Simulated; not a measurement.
Pu XCI, configuration [He] 2s2. Calculated with a radial shooting solver on a logarithmic mesh with Libxc functionals: Dirac Kohn-Sham, PBE, spin-unpolarised, spherical densities, finite nucleus; Fermi nuclear charge, rms radius 5.8948 fm.

Normalised radial functions P(r) = r R(r) (large component), r in bohr:

| r | 2s1/2 |
|---|---|
| 0.0009349 | 1.2169 |
| 0.001124 | 1.3623 |
| 0.001351 | 1.5176 |
| 0.001624 | 1.6808 |
| 0.001952 | 1.8481 |
| 0.002346 | 2.0143 |
| 0.002842 | 2.1780 |
| 0.003417 | 2.3144 |
| 0.004107 | 2.4163 |
| 0.004936 | 2.4655 |
| 0.005934 | 2.4399 |
| 0.007132 | 2.3143 |
| 0.008642 | 2.0475 |
| 0.01039 | 1.6359 |
| 0.01249 | 1.0537 |
| 0.01501 | 0.2980 |
| 0.01804 | -0.6100 |
| 0.02169 | -1.6168 |
| 0.02628 | -2.6731 |
| 0.03158 | -3.5601 |
| 0.03796 | -4.1799 |
| 0.04563 | -4.4084 |
| 0.05485 | -4.1855 |
| 0.06646 | -3.5188 |
| 0.07989 | -2.6221 |
| 0.09603 | -1.6916 |
| 0.1154 | -0.9220 |
| 0.1387 | -0.4117 |
| 0.1668 | -0.1450 |

2s1/2: eigenvalue -34074 eV, 1 radial node at r = 0.0160 bohr, <r> = 0.0527 bohr, 90 % of the charge inside 0.0833 bohr.

Run time: the run behind this needed 0.02 s on one thread (processor not recorded).
